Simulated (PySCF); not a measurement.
Substituent chemical shifts

Parent skeleton `[CH:1]#[C:2][SiH:3]1[CH:4]=[CH:5][SiH2:6][O:7]1`; one hydrogen on atom 5 is replaced by X. Hydrogens on one atom are averaged.

How the numbers were obtained: σ from GIAO-PBE0/pcSseg-1, structure optimised with GFN2-xTB, in PySCF 2.14 (non-relativistic, one conformer, no solvent model).

Shifts are taken against calculated references (same method and geometry level): TMS for ¹³C (σ = 186.93 ppm), ²⁹Si (σ = 349.16 ppm), ¹H (σ = 31.72 ppm); ¹⁷O (σ = 336.08 ppm) vs H2O.

(1) Order these by the shift of Si6, most shielded first.
A. X = iPr
B. X = COCH3
C. X = CH2OH
D. X = OCHO

(2) Order these by the shift of O7, most shielded first.
A. X = CH2OH
B. X = COCH3
C. X = iPr
D. X = OCHO

## Answers

(1) D (-53.5 ppm), C (-16.6 ppm), A (-14.5 ppm), B (-11.5 ppm).

(2) A (32.5 ppm), C (34.2 ppm), B (36.6 ppm), D (56.8 ppm).

Experimental scales use liquid or dissolved standards, which lie at an offset from isolated H2O (liquid H2O: subtract about 36 ppm).

Timing: 5 timed runs behind this (PBE0/pcSseg-1 NMR shielding; inputs of 16 to 22 atoms) took 38 s to 1.7 min of wall time each (median 52 s), on one thread of Arm Neoverse N1 or Arm Neoverse V2. The hosts were shared, so the times are rough.
